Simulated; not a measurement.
The gradient vanishes at this geometry of S2H2.

```xyz
4

S      0.0000     0.0000    -1.2089
S      0.0000     0.0000     1.2089
H      0.9850     0.0000     0.0000
H     -0.9850     0.0000     0.0000
```
Charge 0, spin multiplicity 1.

Minimum or saddle, according to PBE/def2-TZVP, restricted?

Saddle of order 2, 1029i, 708i cm⁻¹. Harmonic wavenumbers (cm⁻¹): 1029i, 708i, 460, 990, 1661, 1930. The lowest imaginary mode moves mainly H4, H3. Stepping along it and relaxing lowers the energy by 59.5 kcal/mol: the atoms rearrange to a network that is a trans-bent chain H–S–S–H, and the point group is then C2h (first-order saddle, 367i cm⁻¹). Further pushes lead 6.18 kcal/mol lower still, to a minimum (a twisted (dihedral 91°) chain H–S–S–H SS; C2).
